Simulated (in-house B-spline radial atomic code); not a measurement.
Ionisation energies along the 97-electron series, configuration [Rn] 5f11, as differences of self-consistent energies. Dirac energy differences include first-order Breit, QED and recoil terms. NIST's values go from ground level to ground level; the uncertainty of those that are theory runs from under 0.1 % in few-electron ions to several per cent in heavy many-electron ones. Computed with a B-spline radial code for spherical atoms: Dirac-Hartree-Fock, average of the configuration, finite nuclei.

For ions that NIST doesn't list, the configuration is carried over from the isoelectronic series.

```json
{"ion": "Cn15+", "configuration after": "[Rn] 5f10", "ionisation energy (eV)": "363.1", "IE/(q+1)² (eV)": "1.4183", "Breit and QED recoil part (eV)": "0.25906"}
{"ion": "Fl17+", "configuration after": "[Rn] 5f10", "ionisation energy (eV)": "435.1", "IE/(q+1)² (eV)": "1.3428", "Breit and QED recoil part (eV)": "0.25778"}
{"ion": "Mc18+", "configuration after": "[Rn] 5f10", "ionisation energy (eV)": "?", "IE/(q+1)² (eV)": "?", "Breit and QED recoil part (eV)": "?"}
{"ion": "Lv19+", "configuration after": "[Rn] 5f10", "ionisation energy (eV)": "?", "IE/(q+1)² (eV)": "?", "Breit and QED recoil part (eV)": "?"}
{"ion": "Ts20+", "configuration after": "[Rn] 5f10", "ionisation energy (eV)": "551.9", "IE/(q+1)² (eV)": "1.2514", "Breit and QED recoil part (eV)": "0.24615"}
{"ion": "Og21+", "configuration after": "[Rn] 5f10", "ionisation energy (eV)": "593.1", "IE/(q+1)² (eV)": "1.2254", "Breit and QED recoil part (eV)": "0.2395"}
```

(1) Fill in the row of Mc18+.

(2) Fill in the row of Lv19+.

Answers

(1) ionisation energy (eV): 472.8; IE/(q+1)² (eV): 1.3097; Breit and QED recoil part (eV): 0.25525.

(2) ionisation energy (eV): 511.8; IE/(q+1)² (eV): 1.2794; Breit and QED recoil part (eV): 0.25138.

Run times: 12 timed runs behind this took 1 to 2.6 s of wall time each (median 1.6 s), on one thread (processor not recorded).
